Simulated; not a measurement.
The astatine anion At-, [Rn], held by a Watson sphere: a shell of charge +1 at radius R that stands for the Madelung well of a crystal (potential energy -1/R inside, -1/r outside, in hartree with lengths in bohr). Method: scalar-relativistic Kohn-Sham, LDA (Slater exchange, Perdew-Wang correlation), spin-polarised, spherical densities, finite nucleus; Fermi nuclear charge, rms radius of each element as measured or else 0.836 A^(1/3) + 0.57 fm; computed with a radial shooting solver on a logarithmic mesh with Libxc functionals. Response by self-consistent Sternheimer equations with the Hartree and adiabatic LDA kernel, the relativistic mass of each level held fixed and spin-orbit coupling left out. The sphere does not respond.

R (bohr)  e(5d) (eV)  e(6s) (eV)  e(6p) (eV)  <r> 6p (bohr)  sum of <r^2> (bohr^2)  X-ray form factor at sin(theta)/lambda = 0.2 1/angstrom  alpha (bohr^3)
2.64         -39.295     -19.848      -7.369          2.632                  84.43                                                   71.545           43.75
2.79         -39.130     -19.649      -7.247          2.651                  85.19                                                   71.528           45.40
2.89         -39.029     -19.522      -7.161          2.663                  85.69                                                   71.519           46.54
3.43         -38.550     -18.902      -6.664          2.722                  88.15                                                   71.489           53.20
4.65         -37.583     -17.765      -5.560          2.807                  92.03                                                   71.482           68.31
4.7          -37.546     -17.725      -5.518          2.809                  92.15                                                   71.482           68.88
5.17         -37.207     -17.361      -5.147          2.827                  93.08                                                   71.485           73.92
5.32         -37.104     -17.253      -5.036          2.831                  93.33                                                   71.486           75.41
5.68         -36.867     -17.005      -4.783          2.841                  93.84                                                   71.487           78.72

Run times: 9 timed runs behind this took 0.36 to 0.39 s of wall time each (median 0.36 s), on one thread (processor not recorded).
